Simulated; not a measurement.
Intended: disiloxane (H$_{6}$OSi$_{2}$), singlet, geometry from GFN2-xTB, CCSD/STO-3G run with an electronic-structure code.

Input for the program:
Input:
```yaml
crystal:
  periodic: [false, false, false]
  atoms:
    - {symbol: Si, position_ang: [1.58554558, -0.29465325, 0.09305373]}
    - {symbol: O, position_ang: [-0.00374610, -0.02898376, -0.03187953]}
    - {symbol: Si, position_ang: [-1.58414102, 0.30551525, -0.08108531]}
    - {symbol: H, position_ang: [1.99636140, -0.92391127, -1.16028168]}
    - {symbol: H, position_ang: [2.22242187, 1.00620543, 0.29041493]}
    - {symbol: H, position_ang: [1.77723671, -1.17669751, 1.24269936]}
    - {symbol: H, position_ang: [-2.21375802, -0.47470673, 0.98249776]}
    - {symbol: H, position_ang: [-2.04757203, -0.09473461, -1.40797725]}
    - {symbol: H, position_ang: [-1.72438507, 1.74364671, 0.14012516]}
basis:
  gaussian:
    orbitals: STO-3G
magnetization: {spin_polarized: true, initial_magnetization: 1}
correlation: {method: ccsd}
```

The log (banner, timings and long lists left out):

```
Error: a molecule whose nuclei and cores have a total charge of 42 cannot have a net charge of 0 together with 1 unpaired electrons
```

**Question.** What went wrong, and how is it mended?

**Answer.** initial_magnetization was given the multiplicity, not the unpaired electrons. The program stops before any SCF cycle: `Error: a molecule whose nuclei and cores have a total charge of 42 cannot have a net charge of 0 together with 1 unpaired electrons`. Mend: 0.
```diff
     orbitals: STO-3G
-magnetization: {spin_polarized: true, initial_magnetization: 1}
+magnetization: {spin_polarized: false}
 correlation: {method: ccsd}
```
The mended run converges to -648.70557 Eh.
